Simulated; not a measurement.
Values are calculated unless marked as measured or tabulated.
Db+, 104 electrons, occupied as [Rn] 5f14 6d2 7s2.

Level of theory: scalar-relativistic Kohn-Sham, Slater X-alpha with alpha = 0.667, spin-polarised, spherical densities, finite nucleus; open shells are filled with parallel spins first (spin-orbit coupling, left out, can overturn this in heavy ions); Fermi nuclear charge, rms radius 5.96 fm (estimated from 0.836 A^(1/3) + 0.57 fm) (a radial shooting solver on a logarithmic mesh with Libxc functionals).

Energy parts (eV):
| part | energy |
|---|---|
| total | -1072624.25 |
| kinetic | 1349771.34 |
| electron-nucleus | -2796223.16 |
| Hartree | 389431.14 |
| exchange | -15603.57 |

Orbitals (lengths in bohr, moments of r in powers of bohr; r(max) is where P^2 peaks):
orbital	occ.	eigenvalue (eV)	r(max)	<r^2>	<r^4>
1s up	1	-161519.3	0.006220	0.0001758	9.336e-08
1s down	1	-161519.3	0.006220	0.0001758	9.336e-08
2s up	1	-31883.65	0.03883	0.002578	0.00001187
2s down	1	-31883.62	0.03883	0.002578	0.00001187
2p up	3	-25004.37	0.03477	0.002516	0.00001276
2p down	3	-25004.34	0.03477	0.002516	0.00001276
3s up	1	-8385.036	0.1112	0.01662	0.0004188
3s down	1	-8385.027	0.1112	0.01662	0.0004188
3p up	3	-6529.484	0.1176	0.01902	0.0005661
3p down	3	-6529.475	0.1176	0.01902	0.0005661
3d up	5	-5240.373	0.09688	0.01607	0.0004480
3d down	5	-5240.353	0.09688	0.01607	0.0004480
4s up	1	-2303.275	0.2464	0.07478	0.007968
4s down	1	-2303.249	0.2464	0.07478	0.007968
4p up	3	-1700.808	0.2704	0.09138	0.01208
4p down	3	-1700.783	0.2704	0.09138	0.01208
4d up	5	-1209.873	0.2729	0.09853	0.01472
4d down	5	-1209.843	0.2729	0.09853	0.01472
4f up	7	-729.3879	0.2314	0.09112	0.01415
4f down	7	-729.3617	0.2314	0.09111	0.01415
5s up	1	-558.0552	0.4959	0.2967	0.1226
5s down	1	-558.0007	0.4959	0.2968	0.1226
5p up	3	-361.0110	0.5603	0.3898	0.2153
5p down	3	-360.9625	0.5603	0.3898	0.2153
5d up	5	-188.3181	0.6209	0.5169	0.3984
5d down	5	-188.2579	0.6210	0.5165	0.3975
5f up	7	-30.9269	0.7228	0.9741	1.842
5f down	7	-30.6741	0.7223	0.9602	1.769
6s up	1	-91.6046	1.022	1.380	2.725
6s down	1	-91.1393	1.020	1.370	2.682
6p up	3	-44.8467	1.251	2.250	7.597
6p down	3	-43.9163	1.246	2.220	7.389
6d up	2	-10.3082	1.801	6.179	68.23
6d down	0	-8.9092	1.784	6.457	78.01
7s up	1	-13.1167	2.535	9.381	131.3
7s down	1	-11.7897	2.561	9.896	148.9

The highest occupied level is 6d up at -10.308 eV. The spin density at the nucleus is -4.36 e/bohr^3 (1s -0.12, 2s -1.58, 3s 0.61, 4s 0.44, 5s 0.58, 6s -50.36, 7s 46.08). Spin moment in Bohr magnetons: 2. For comparison, the ionisation energy in NIST's Atomic Spectra Database is 14 eV (theoretical). In exact Kohn-Sham theory the highest level is minus the ionisation energy, but local and semilocal functionals leave it too shallow, through self-interaction and a potential that decays too fast; potentials with the right tail come closer. The electron density at the nucleus is 2.126e+07 e/bohr^3 (large components only). Summed over all electrons, <r^2> = 72.72 bohr^2, which gives a Langevin (diamagnetic) susceptibility term of -57.6 x 10^-6 cm^3/mol. The density falls to 0.001 e/bohr^3 at r = 4.54 bohr.

Time and hardware: the run behind this took 0.37 s of wall time on one thread (processor not recorded).
